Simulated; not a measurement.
Species: Np75+. Configuration: [Ar] (the NIST ground configuration). Calculated with a radial shooting solver on a logarithmic mesh with Libxc functionals: scalar-relativistic Kohn-Sham, LB94 model potential, spin-polarised, spherical densities, finite nucleus; Fermi nuclear charge, rms radius 5.7436 fm.

Normalised radial functions P(r) = r R(r), r in bohr:

```
   r/bohr * 3s (the largest magnitude, 3.02, reaches the edge; | marks zero)
 0.001572                             |      *
 0.002165                             |        *
 0.002982                             |         *
 0.004107                             |          *
 0.005656                             |          *
 0.007851                             |        *
  0.01081                             |     *
  0.01489                             |*
   0.0205                      *      |
  0.02824               *             |
  0.03889             *               |
  0.05355                   *         |
  0.07434                             |      *
   0.1024                             |                      *
    0.141                             |                          *
   0.1942                             |                *
   0.2674                             |     *
   0.3682                             |*
```

3s: eigenvalue -11347.7 eV, 2 radial nodes at r = 0.0153, 0.0661 bohr, <r> = 0.138 bohr, 90 % of the charge inside 0.201 bohr.

Timing: the calculation behind this took 0.24 s (wall time) on one thread (processor not recorded).
